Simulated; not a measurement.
Nudged elastic band run: CH₄AlF₃

Input:

```yaml
crystal:
  periodic: [false, false, false]
  atoms:
    - { symbol: Al, position_ang: [-0.015963, -0.073771, 0.329679] }
    - { symbol: C, position_ang: [0.029351, 0.297903, 2.244255] }
    - { symbol: H, position_ang: [-0.900664, 0.016105, 2.74861] }
    - { symbol: H, position_ang: [0.857891, -0.207539, 2.751078] }
    - { symbol: H, position_ang: [0.165621, 1.368962, 2.423659] }
    - { symbol: F, position_ang: [1.391041, -0.118663, -0.540118] }
    - { symbol: F, position_ang: [-1.391671, 0.219294, -0.541755] }
    - { symbol: F, position_ang: [-0.263518, -2.112493, 0.435538] }
    - { symbol: H, position_ang: [-0.302488, -2.549498, 1.234255] }
basis:
  gaussian: { orbitals: def2-SVP }
hamiltonian:
  xc: hf
neb:
  order_check: false
  images: 5
  f_tol: 0.05
  max_iterations: 60
  final_atoms:
    - { symbol: Al, position_ang: [-0.05913558, -0.54941465, -0.1864356] }
    - { symbol: C, position_ang: [-0.04321382, -0.17978879, 2.43671372] }
    - { symbol: H, position_ang: [-0.9810734, 0.30566024, 2.69191941] }
    - { symbol: H, position_ang: [0.56141792, -0.3529385, 3.32416011] }
    - { symbol: H, position_ang: [0.54300431, 0.47708695, 1.78665009] }
    - { symbol: F, position_ang: [1.28337069, 0.32767631, -0.5250125] }
    - { symbol: F, position_ang: [-1.5282699, 0.16469265, -0.27923394] }
    - { symbol: F, position_ang: [0.04225255, -2.18510465, -0.17429725] }
    - { symbol: H, position_ang: [-0.24875278, -1.16756956, 2.01073696] }
  initial_path:
    images:
      - { positions_ang: [[-0.015963, -0.073771, 0.329679], [0.029351, 0.297903, 2.244255], [-0.900664, 0.016105, 2.74861], [0.857891, -0.207539, 2.751078], [0.165621, 1.368962, 2.423659], [1.391041, -0.118663, -0.540118], [-1.391671, 0.219294, -0.541755], [-0.263518, -2.112493, 0.435538], [-0.302488, -2.549498, 1.234255]] }
      - { positions_ang: [[-0.01134759, -0.06151436, 0.21644255], [0.02160436, 0.20920258, 2.26581487], [-0.93182001, -0.07584723, 2.72967307], [0.82874122, -0.36268819, 2.73331829], [0.19240253, 1.26634353, 2.49850929], [1.41347637, -0.10297571, -0.64659959], [-1.41730541, 0.12868922, -0.64441798], [-0.26460901, -2.03735107, 0.5148852], [-0.26154245, -2.12355877, 1.4175753]] }
      - { positions_ang: [[-0.00673218, -0.04925772, 0.1032061], [0.01385773, 0.12050217, 2.28737474], [-0.96297603, -0.16779947, 2.71073614], [0.79959145, -0.51783737, 2.71555859], [0.21918406, 1.16372507, 2.57335958], [1.43591173, -0.08728842, -0.75308118], [-1.44293982, 0.03808444, -0.74708096], [-0.26570003, -1.96220914, 0.5942324], [-0.2205969, -1.69761955, 1.6008956]] }
      - { positions_ang: [[-0.00211678, -0.03700108, -0.01003034], [0.00611109, 0.03180175, 2.30893461], [-0.99413204, -0.2597517, 2.69179921], [0.77044167, -0.67298656, 2.69779888], [0.24596559, 1.0611066, 2.64820986], [1.4583471, -0.07160113, -0.85956277], [-1.46857424, -0.05252034, -0.84974394], [-0.26679104, -1.88706721, 0.6735796], [-0.17965136, -1.27168032, 1.7842159]] }
      - { positions_ang: [[-0.02112305, -0.2078056, -0.0688321], [-0.01033054, -0.03872843, 2.35152765], [-0.98977916, -0.07128105, 2.69183927], [0.70076709, -0.56630387, 2.90658596], [0.34497849, 0.86643338, 2.36102327], [1.40002163, 0.06149135, -0.74804602], [-1.48847279, 0.01988399, -0.65957394], [-0.16377651, -1.98641302, 0.39095398], [-0.20268516, -1.23697674, 1.85972292]] }
      - { positions_ang: [[-0.04012931, -0.37861012, -0.12763385], [-0.02677218, -0.10925861, 2.39412069], [-0.98542628, 0.11718959, 2.69187934], [0.6310925, -0.45962119, 3.11537304], [0.4439914, 0.67176016, 2.07383668], [1.34169616, 0.19458383, -0.63652926], [-1.50837134, 0.09228832, -0.46940394], [-0.06076198, -2.08575884, 0.10832837], [-0.22571897, -1.20227315, 1.93522994]] }
      - { positions_ang: [[-0.05913558, -0.54941465, -0.1864356], [-0.04321382, -0.17978879, 2.43671372], [-0.9810734, 0.30566024, 2.69191941], [0.56141792, -0.3529385, 3.32416011], [0.54300431, 0.47708695, 1.78665009], [1.28337069, 0.32767631, -0.5250125], [-1.5282699, 0.16469265, -0.27923394], [0.04225255, -2.18510465, -0.17429725], [-0.24875278, -1.16756956, 2.01073696]] }
```

Run as:

```bash
$ dft run input.yaml --threads 1 --pin off --max-ram 2048MiB --backend cpu --events-out ev --progress --plain --runs-dir out
```

Output, in part (warnings, iteration lines, the closing report on the highest movable image, with atoms numbered from 0):

```
NEB end point (image 0): max|allowed force component| = 1.538e-2 eV/Å (the criterion of neb.relax_end_points is 1.000e-2)
NEB end point (image 6): max|allowed force component| = 1.942e-2 eV/Å (the criterion of neb.relax_end_points is 1.000e-2)
NEB iter   1: max|band force component| = 7.920e0 eV/Å  barrier→ = 2.4985 eV  barrier← = 3.9550 eV  Δτ_max = 0.2000 Å  (240 SCF iters)
NEB iter   2: max|band force component| = 2.848e0 eV/Å  barrier→ = 1.3947 eV  barrier← = 2.8512 eV  Δτ_max = 0.2000 Å  (155 SCF iters)
NEB iter   3: max|band force component| = 1.665e0 eV/Å  barrier→ = 1.1005 eV  barrier← = 2.5571 eV  Δτ_max = 0.2000 Å  (152 SCF iters)
NEB iter   4: max|band force component| = 1.051e0 eV/Å  barrier→ = 0.8520 eV  barrier← = 2.3086 eV  Δτ_max = 0.1716 Å  (154 SCF iters)
NEB iter   5: max|band force component| = 1.710e0 eV/Å  barrier→ = 0.7071 eV  barrier← = 2.1636 eV  Δτ_max = 0.0866 Å  (152 SCF iters)
NEB iter   6: max|band force component| = 1.328e0 eV/Å  barrier→ = 0.7440 eV  barrier← = 2.2006 eV  CI = image 3  Δτ_max = 0.1008 Å  (155 SCF iters)
NEB iter   7: max|band force component| = 1.875e-1 eV/Å  barrier→ = 0.8219 eV  barrier← = 2.2785 eV  CI = image 3  Δτ_max = 0.0248 Å  (155 SCF iters)
NEB iter   8: max|band force component| = 8.138e-2 eV/Å  barrier→ = 0.8166 eV  barrier← = 2.2731 eV  CI = image 3  Δτ_max = 0.0410 Å  (162 SCF iters)
NEB iter   9: max|band force component| = 1.151e-1 eV/Å  barrier→ = 0.8133 eV  barrier← = 2.2698 eV  CI = image 3  Δτ_max = 0.0205 Å  (156 SCF iters)
NEB iter  10: max|band force component| = 1.080e-1 eV/Å  barrier→ = 0.8118 eV  barrier← = 2.2683 eV  CI = image 3  Δτ_max = 0.0411 Å  (160 SCF iters)
NEB iter  11: max|band force component| = 8.529e-2 eV/Å  barrier→ = 0.8086 eV  barrier← = 2.2651 eV  CI = image 3  Δτ_max = 0.0819 Å  (155 SCF iters)
NEB iter  12: max|band force component| = 8.149e-2 eV/Å  barrier→ = 0.8021 eV  barrier← = 2.2586 eV  CI = image 3  Δτ_max = 0.0820 Å  (154 SCF iters)
NEB iter  13: max|band force component| = 7.000e-2 eV/Å  barrier→ = 0.7957 eV  barrier← = 2.2523 eV  CI = image 3  Δτ_max = 0.0819 Å  (155 SCF iters)
NEB iter  14: max|band force component| = 1.054e-1 eV/Å  barrier→ = 0.7901 eV  barrier← = 2.2467 eV  CI = image 3  Δτ_max = 0.0411 Å  (154 SCF iters)
NEB iter  15: max|band force component| = 8.089e-2 eV/Å  barrier→ = 0.7875 eV  barrier← = 2.2441 eV  CI = image 3  Δτ_max = 0.0410 Å  (158 SCF iters)
NEB iter  16: max|band force component| = 6.405e-2 eV/Å  barrier→ = 0.7854 eV  barrier← = 2.2419 eV  CI = image 3  Δτ_max = 0.0818 Å  (158 SCF iters)
NEB iter  17: max|band force component| = 5.364e-2 eV/Å  barrier→ = 0.7824 eV  barrier← = 2.2390 eV  CI = image 3  Δτ_max = 0.0674 Å  (154 SCF iters)
NEB iter  18: max|band force component| = 5.620e-2 eV/Å  barrier→ = 0.7816 eV  barrier← = 2.2382 eV  CI = image 3  Δτ_max = 0.0337 Å  (155 SCF iters)
NEB iter  19: max|band force component| = 3.804e-2 eV/Å  barrier→ = 0.7814 eV  barrier← = 2.2379 eV  CI = image 3  Δτ_max = 0.0000 Å  (371 SCF iters)
Total energy: -15788.92704805 eV, -580.2323668967 hartree
Atom 0 at    -0.130161    -0.269451     0.139579 Å, force    -0.003878     0.003335    -0.002654 eV/Å
Atom 1 at    -0.025590    -0.057535     2.200030 Å, force     0.019535    -0.015800     0.005289 eV/Å
Atom 2 at    -0.983060     0.414540     2.432192 Å, force    -0.000909     0.002150    -0.007164 eV/Å
Atom 3 at     0.138793    -0.780503     3.011337 Å, force    -0.000275     0.007541    -0.002759 eV/Å
Atom 4 at     0.784438     0.668370     2.303361 Å, force    -0.000195     0.006891     0.006118 eV/Å
Atom 5 at     1.171123     0.314903    -0.676593 Å, force    -0.001305    -0.001098     0.005261 eV/Å
Atom 6 at    -1.628992    -0.045812    -0.495852 Å, force    -0.001864    -0.003224     0.001851 eV/Å
Atom 7 at     0.130677    -2.014311     0.628624 Å, force     0.010338    -0.000550     0.001341 eV/Å
Atom 8 at     0.112371    -1.389901     1.542524 Å, force    -0.021448     0.000754    -0.007283 eV/Å
Dipole moment:     0.060621    -0.093952     0.731356 e Å
```

It converged. Neighbouring images differ by up to 1.8 eV, so the band resolves the path poorly. A vibrational analysis at the climbing image gives one clearly imaginary mode, 1464i cm⁻¹: a first-order saddle point. The orbitals stay closed-shell, which can raise the energy where a bond breaks towards radicals; this wasn't checked here.

Final band (atoms are numbered from 1 in the order of the input):

| image | path coordinate (Å) | energy (eV) | Al1–C2 (Å) | F8–H9 (Å) | C2–H9 (Å) |
| --- | --- | --- | --- | --- | --- |
| 0 | 0.00 | 0.00 | 1.95 | 0.91 | 3.04 |
| 1 | 0.91 | 0.01 | 1.95 | 0.91 | 3.04 |
| 2 | 1.81 | 0.12 | 1.97 | 0.92 | 2.43 |
| 3 | 2.72 | 0.78 | 2.07 | 1.11 | 1.49 |
| 4 | 3.40 | -0.99 | 2.40 | 1.77 | 1.11 |
| 5 | 4.08 | -1.43 | 2.67 | 2.33 | 1.10 |
| 6 | 4.77 | -1.46 | 2.65 | 2.43 | 1.10 |

The run took 2.8 min on 1 thread of Arm Neoverse V1 (shared host), peak memory 0.17 GiB.
